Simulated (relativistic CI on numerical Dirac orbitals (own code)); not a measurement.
# Bk XX: sensitivity of the levels to the model

Base calculation: Dirac-Coulomb-Breit CI, KLI orbitals optimised for each configuration, QED by a radiative potential, unscaled Slater integrals.

Configuration list (outside the closed core [Kr] 4d10 4f14): 5s²5p⁶5d¹⁰, 5s²5p⁶5d⁹5f, 5s²5p⁶5d⁹6s, 5s²5p⁶5d⁹5g, 5s²5p⁶5d⁹6p, 5s²5p⁵5d¹⁰5f, 5s²5p⁶5d⁹6d, 5s²5p⁵5d¹⁰5g, 5s5p⁶5d¹⁰5f, 5s²5p⁵5d¹⁰6s, 5s²5p⁶5d⁹7s, 5s²5p⁶5d⁹6f, 5s²5p⁶5d⁹7p, 5s²5p⁵5d¹⁰6p, 5s5p⁶5d¹⁰5g, 5s²5p⁶5d⁹7d, 5s²5p⁶5d⁹6g, 5s²5p⁶5d⁹8s, 5s²5p⁶5d⁹8p. Double excitations out of closed p, d and f shells are left out; levels of such configurations are missing from the list, as are those of other unlisted configurations, and high levels can miss mixing partners.

Variants: (1) configuration mixing switched off; (2) QED terms removed. Shifts of the energy above 5s²5p⁶5d¹⁰ ¹S0, in cm⁻¹, for the lowest level and the first level of each name with at least 55 % of one term (blank where a level changes its place among those of its configuration and J or its character, or is not in the variant):

```
           Level     Base   Δ(1)   Δ(2)
  5s²5p⁶5d¹⁰ ¹S0        0      0      0
 5s²5p⁶5d⁹6s ³D3   907862   +896  -2763
 5s²5p⁶5d⁹6s ³D1  1016088   +933  -2997
5s²5p⁶5d⁹5f ³P°0  1022715   -446    +83
5s²5p⁶5d⁹5f ³P°1  1034305   -346    +68
5s²5p⁶5d⁹5f ³H°5  1055901   +889    +81
5s²5p⁶5d⁹5f ³H°6  1066118  +1221     +5
5s²5p⁶5d⁹5f ³F°3  1069851   +473    +70
5s²5p⁶5d⁹5f ³F°4  1089601   +208     +5
5s²5p⁶5d⁹5f ³G°5  1098227     -2     +4
5s²5p⁶5d⁹5f ³D°1  1119442    -35    -49
5s²5p⁶5d⁹5f ³H°4  1159801   +550   -142
5s²5p⁶5d⁹5f ³G°3  1191593   -379   -168
5s²5p⁶5d⁹6p ³F°2  1266836   -829   -809
```

At this charge energies of transitions that change n are usually good to better than 1 %, and those within a shell (Δn = 0) to a few per cent.

Ionisation energy from the two ground configurations alone: base 497.64 eV. The NIST ASD value (theoretical) is 497 eV.

LS names give the leading component of a level, which can be under half, so a name can repeat, a term be missing and a line seem to break the LS rules.

Cost: 3 timed runs behind this took 1.2 to 1.5 s of wall time each, on one thread of Intel Xeon 6975P-C (Granite Rapids). The hosts were shared with other jobs, which can slow a run.
